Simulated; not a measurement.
Species: Pu XLVI. Configuration: [Kr] 4d10 4f3. All-electron calculation, scalar-relativistic Kohn-Sham, LB94 model potential, spin-polarised, spherical densities, finite nucleus; open shells are filled with parallel spins first (spin-orbit coupling, left out, can overturn this in heavy ions); Fermi nuclear charge, rms radius 5.8948 fm. Program: a radial shooting solver on a logarithmic mesh with Libxc functionals.

Normalised radial functions P(r) = r R(r), r in bohr:

r,4p down
0.001395,0.0219
0.001773,0.0320
0.002254,0.0467
0.002865,0.0678
0.003642,0.0981
0.00463,0.1408
0.005886,0.2001
0.007483,0.2801
0.009513,0.3845
0.01209,0.5132
0.01537,0.6595
0.01954,0.8033
0.02465,0.9037
0.03133,0.9090
0.03983,0.7418
0.05063,0.3465
0.06437,-0.2567
0.08183,-0.9059
0.104,-1.2864
0.1322,-1.0555
0.1681,-0.1153
0.2137,1.1487
0.2717,2.0131
0.3454,1.9960
0.4391,1.2964
0.5582,0.5434
0.7096,0.1365
0.902,0.0183

4p down: eigenvalue -2933.3 eV, 2 radial nodes at r = 0.0585, 0.172 bohr, <r> = 0.314 bohr, 90 % of the charge inside 0.449 bohr.

The run behind this needed 0.41 s on one thread (processor not recorded).
